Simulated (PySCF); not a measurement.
Job file and geometry (Å, from GFN2-xTB) of an NMR shielding run on SMILES [SiH3][S][GeH2][SiH3], GeH$_{8}$SSi$_{2}$, GIAO PBE0/pcSseg-1 NMR shielding, non-relativistic, gas phase in PySCF; density fitting, a coarse starting grid and PySCF grid level 2 are the driver's defaults:

```
$ OMP_NUM_THREADS=1 python probes_run.py task.json out

{"job": {"kind": "nmr", "xc": "PBE0", "basis": "pcSseg-1"}, "charge": 0, "multiplicity": 1}
Si     2.746328    -0.415585    -0.239253
S      0.776724    -1.122258    -0.694910
Ge    -0.479360     0.474819     0.233474
Si    -2.762764    -0.044120    -0.004738
H      2.895387    -0.372371     1.212511
H      2.915962     0.911933    -0.822794
H      3.590643    -1.418512    -0.865494
H      0.033357     0.630038     1.665947
H      0.011490     1.787872    -0.377635
H     -2.974340    -1.471804     0.221684
H     -3.525033     0.716191     0.987285
H     -3.227194     0.323112    -1.342106
```

**Question.** Write the output of this run.

**Answer.** 
```
coarse grid: 46336 points
cycle   1  E = -3058.0507910056  dE = -6.995e-01  |g| = 8.784e-01  |ddm| = 3.207e+00
cycle   2  E = -3058.0170689572  dE =  3.372e-02  |g| = 9.211e-01  |ddm| = 1.113e+00
cycle   3  E = -3058.1085109885  dE = -9.144e-02  |g| = 9.805e-02  |ddm| = 7.594e-01
cycle   4  E = -3058.1103880258  dE = -1.877e-03  |g| = 2.571e-02  |ddm| = 1.467e-01
cycle   5  E = -3058.1106012725  dE = -2.132e-04  |g| = 3.146e-03  |ddm| = 4.164e-02
cycle   6  E = -3058.1106036554  dE = -2.383e-06  |g| = 1.071e-03  |ddm| = 5.336e-03
final grid: 91616 points
cycle   7  E = -3058.1106535884  dE = -7.475e-09  |g| = 1.167e-03  |ddm| = 2.942e-03
cycle   8  E = -3058.1106535136  dE =  7.481e-08  |g| = 1.348e-03  |ddm| = 2.938e-03
cycle   9  E = -3058.1106539087  dE = -3.951e-07  |g| = 9.230e-05  |ddm| = 1.536e-03
cycle  10  E = -3058.1106539106  dE = -1.858e-09  |g| = 6.384e-06  |ddm| = 1.072e-04
cycle  11  E = -3058.1106539106  dE = -2.547e-11  |g| = 1.657e-06  |ddm| = 9.766e-06
converged SCF energy = -3058.1106539106

GIAO shielding tensors (ppm)
atom      isotropic    diamagn.    paramagn.     s11        s22        s33       span
  0 Si     399.888     879.472    -479.584    357.609    383.521    458.534    100.925
  1 S      851.073    1060.756    -209.683    816.505    830.415    906.300     89.796
  2 Ge    1501.081    2761.126   -1260.045   1402.878   1406.967   1693.396    290.518
  3 Si     454.359     879.415    -425.057    441.147    453.296    468.632     27.485
  4 H       27.092      29.217      -2.126     22.892     25.219     33.164     10.272
  5 H       27.112      29.223      -2.111     22.952     25.265     33.119     10.166
  6 H       26.913      28.603      -1.690     22.666     24.318     33.755     11.089
  7 H       26.953      31.375      -4.422     19.827     22.972     38.060     18.233
  8 H       26.904      31.225      -4.321     19.899     22.779     38.033     18.134
  9 H       27.933      27.937      -0.004     23.742     26.401     33.656      9.914
 10 H       27.980      27.777       0.203     23.939     25.492     34.510     10.572
 11 H       27.880      27.840       0.040     23.956     25.703     33.980     10.024
```

Relativistic effects, spin–orbit coupling among them, are left out; they matter for Ge and for the light atoms bonded to it.

Size and cost of the density-fitted run: 153 basis functions, 31 s wall time on 1 thread of an Arm Neoverse N1, shared host; peak memory 0.75 GiB.
